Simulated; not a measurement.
Rn52+, configuration [Ar] 3d10 4s2 4p4. All-electron calculation, scalar-relativistic Kohn-Sham, LDA (Slater exchange, VWN5 correlation), spin-polarised, spherical densities, finite nucleus; open shells are filled with parallel spins first (spin-orbit coupling, left out, can overturn this in heavy ions); Fermi nuclear charge, rms radius 5.6915 fm. Program: a radial shooting solver on a logarithmic mesh with Libxc functionals.

Radial electron density D(r) = 4 pi r^2 rho(r):

```
   r/bohr * D(r) (the largest magnitude, 161, reaches the edge; | marks zero)
0.0007413 |  *
0.0009349 |    *
 0.001188 |      *
 0.001511 |        *
 0.001921 |            *
 0.002422 |                *
 0.003079 |                    *
 0.003914 |                          *
 0.004976 |                               *
 0.006275 |                                    *
 0.007978 |                                        *
  0.01014 |                                        *
  0.01289 |                                       *
  0.01626 |                                    *
  0.02067 |                                    *
  0.02628 |                                        *
   0.0334 |                                                *
  0.04212 |                                                      *
  0.05355 |                                                    *
  0.06808 |                                            *
  0.08654 |                                        *
   0.1091 |                                             *
   0.1387 |                                                *
   0.1764 |                                   *
   0.2242 |                  *
   0.2828 |           *
   0.3595 |        *
    0.457 |  *
   0.5809 |*
   0.7326 *
   0.9314 *
```

D(r) has 3 maxima, at r = 0.00974, 0.0456, 0.129 bohr, and minima at 0.0192, 0.0845 bohr, inside which lie 1.86, 10.90 electrons.

Time and hardware: the calculation behind this took 0.17 s of wall time on one thread (processor not recorded).
